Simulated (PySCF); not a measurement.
## Static response to an electric field

Species: WCpBr(CO)3, C8H5BrO3W (singlet state).
Structure used (PBE0-D3(BJ)/def2-SVP), in Å, numbered top down from 1:
```xyz
18
C8H5BrO3W angstrom
W      0.1055    0.0603   -0.6104
C     -0.8764    0.5750    1.4059
C      0.4801    0.9974    1.5391
C      1.2968   -0.1594    1.4739
C      0.4717   -1.2999    1.2889
C     -0.8824   -0.8500    1.2546
H     -1.7533    1.2175    1.4670
H      0.8300    2.0186    1.6802
H      2.3851   -0.1654    1.4934
H      0.8153   -2.3299    1.2112
H     -1.7643   -1.4844    1.1822
Br     2.5795    0.0733   -1.5413
C      0.2269    1.7924   -1.6314
O      0.2872    2.8081   -2.1560
C     -1.7135    0.1964   -1.4128
O     -2.7670    0.2688   -1.8673
C      0.1155   -1.4143   -1.9796
O      0.1069   -2.2875   -2.7199
```

Level: B3LYP/def2-SVPD (PySCF), static field, nuclei fixed, core orbitals frozen in the response. The polarisability tensor in these axes (au):

```
x   170.04  -0.18  -2.21
y    -0.18 152.44  -0.67
z    -2.21  -0.67 161.67
```

**Question.** Give the principal values, the mean and the anisotropy Δα = √{½[(α1 − α2)² + (α2 − α3)² + (α1 − α3)²]}.

**Answer.** Principal values 152.39, 161.18 and 170.58 au; mean 161.38 au = 23.91 Å³ = 26.61 × 10⁻⁴⁰ C²·m²/J; Δα = 15.76 au (10 % of the mean).

**Question.** What is the dipole moment, and where does it point?

**Answer.** (-2.07, -0.45, 5.24) D, 5.65 D in size, pointing from the negative to the positive side. Measured along this direction, the outermost atoms are Br12, O18 and O14 at the negative end and H7 and H11 at the positive end.

**Question.** What depolarisation ratio follows for Rayleigh scattering of linearly polarised light, taking the static tensor?

**Answer.** ρ = 3Δα²/(45ᾱ² + 4Δα²) = 745.4/(1172000 + 993.9) = 0.000635.

**Question.** What would n − 1 = 2πNα be for an ideal gas of these molecules at 400 K and 1 atm, electronic part alone?

**Answer.** N = p/kT = 1.8347 × 10¹⁹ cm⁻³, so n − 1 = 2π × N × 23.91 × 10⁻²⁴ cm³ = 2757 × 10⁻⁶ at long wavelengths.

**Question.** Sum over states: ᾱ = Σ f/ω², ω in Eh. What share falls to these 10 lowest TDDFT singlets (eV, f)? 2.54, 0.0001; 2.67, 0.0069; 3.54, 0.0008; 3.86, 0.0166; 3.94, 0.0039; 4.13, 0.0061; 4.20, 0.0004; 4.36, 0.0021; 4.50, 0.0202; 4.54, 0.0186.

**Answer.** They add up to 3.56 au, 2.2 % of the 161.38 au; the largest single term is 0.83 au, from the state at 3.86 eV. Terms in order: 0.01, 0.72, 0.04, 0.83, 0.19, 0.27, 0.02, 0.08, 0.74, 0.67 au. Higher excitations give the rest. The strengths listed sum to 0.076.

Isolated species at its PBE0-D3(BJ)/def2-SVP geometry, gas phase. Atoms past krypton carry effective core potentials; spin–orbit coupling is left out. The calculation is non-relativistic apart from the core potentials, for bromine too.

The run behind these numbers computed excited states as well. The run took 87 s wall, 3.2 min CPU (grids of density and orbitals included) on 2 threads, Intel Xeon 6975P-C (x86_64), shared host with 192 logical CPUs at a one-minute load of 40, and the process peaked at 2.4 GiB of memory.
